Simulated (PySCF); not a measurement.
Be(OH)(SiMe3), SMILES C[Si]([Be][OH])(C)C (C₃H₁₀BeOSi), singlet (GFN2-xTB optimised geometry):

```
16

Be    -1.131     0.437     0.000
O     -1.720     1.676    -0.001
H     -2.126     2.527    -0.001
Si    -0.209    -1.521     0.000
C     -0.656    -2.624     1.508
C      1.713    -1.521     0.000
C     -0.656    -2.623    -1.509
H     -0.177    -3.599     1.465
H     -0.354    -2.154     2.439
H     -1.728    -2.792     1.565
H      2.103    -1.009     0.875
H      2.103    -1.009    -0.875
H      2.126    -2.527     0.000
H     -0.355    -2.151    -2.440
H     -1.728    -2.791    -1.565
H     -0.176    -3.597    -1.468
```

Calculation: CAM-B3LYP/def2-TZVP (PySCF).

Task: What are the frontier orbital energies and the dipole moment?

Result: HOMO-2 -9.34 eV, HOMO-1 -9.34 eV, HOMO -8.63 eV, LUMO 0.58 eV, LUMO+1 0.84 eV; dipole moment 2.11 D.

On the same geometry PBE/def2-TZVP (PySCF) gives HOMO-2 -6.70 eV, HOMO-1 -6.70 eV, HOMO -6.15 eV, LUMO -0.91 eV, LUMO+1 -0.90 eV; dipole moment 1.96 D.

Meta-Löwdin charges at CAM-B3LYP/def2-TZVP: Be1 1.16, O2 -1.14, H3 0.38, Si4 0.33, C5 -0.58, C6 -0.58, C7 -0.58, H8 0.11, H9 0.11, H10 0.11, H11 0.11, H12 0.11, H13 0.11, H14 0.11, H15 0.11, H16 0.11.
